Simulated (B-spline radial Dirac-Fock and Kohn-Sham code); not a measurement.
## Rf: eigenvalues, ΔSCF and the reference

System: neutral rutherfordium, configuration [Rn] 5f14 6d2 7s2 (predicted ground configuration).

The density-functional columns are spherical, spin-unpolarised Dirac-Kohn-Sham results without Breit or QED terms: −ε is minus the orbital energy of the initial state and ΔSCF the difference of two total energies, and "half-occupied" is minus the orbital energy with half an electron removed (Slater transition state). The reference in the last column comes from ΔSCF Dirac-Fock with Breit, self-energy and vacuum polarisation, finite nucleus, configuration average. All numbers are from a B-spline atomic structure program, in eV; a selection of levels is shown. The Kohn-Sham columns are given as differences from the reference. For the 1s level of heavy atoms much of the gap between ΔSCF and the reference is the Breit and QED part, -1144.4 eV here; for other levels the error of the functional can be larger.

```
level  PBE ΔSCF − DF  LDA ΔSCF − DF  LDA half-occupied − DF  PBE0 −ε − DF  Dirac-Fock
   1s        +1276.0        +1160.4                 +1162.1        +554.4    156804.3
   2s          +27.8           +8.3                    +8.1         -55.7     30981.6
2p1/2         +187.8         +177.0                  +176.7         +18.4     29977.4
2p3/2          +21.4          +18.4                   +18.2         -73.5     22876.1
   3s          -69.7          -75.0                   -75.2         -71.0      8196.8
3p1/2          -34.5          -37.0                   -37.2         -48.3      7735.9
3p3/2          -55.7          -56.3                   -56.5         -61.2      6035.8
3d3/2          -18.9          -18.7                   -18.9         -42.1      5333.2
3d5/2          -27.5          -27.2                   -27.4         -47.1      5020.5
   4s          -53.3          -55.7                   -55.8         -46.8      2274.1
4p1/2          -41.0          -42.1                   -42.2         -37.9      2057.3
4p3/2          -43.1          -43.9                   -44.0         -39.0      1584.1
4d3/2          -27.0          -27.1                   -27.3         -27.6      1247.0
4d5/2          -27.6          -27.6                   -27.7         -27.9      1165.0
4f5/2           -4.5           -4.0                    -4.2         -11.8       720.0
4f7/2           -5.4           -5.0                    -5.1         -12.4       697.4
   5s          -21.0          -20.8                   -20.9         -18.8       551.2
5p1/2          -15.3          -14.7                   -14.9         -14.5       458.2
5p3/2          -18.4          -18.7                   -18.8         -16.9       333.8
5d3/2           -9.2           -9.2                    -9.3         -10.0       197.0
5d5/2           -9.4           -9.5                    -9.6         -10.1       178.5
5f5/2           +2.5           +2.7                    +2.5          -0.9       22.98
5f7/2           +2.3           +2.5                    +2.3          -1.0       20.08
   6s           -3.9           -3.6                    -3.7          -5.4       86.34
6p1/2           -0.1           +0.3                    +0.2          -2.5       55.10
6p3/2           +0.2           +0.4                    +0.3          -2.2       33.79
   6d           +1.1           +1.4                    +1.3          -2.8        4.54
   7s           +1.8           +2.1                    +2.0          -0.3        6.98
```

Values without a named source are computed, but for edge energies of neutral atoms, which are taken from tables.
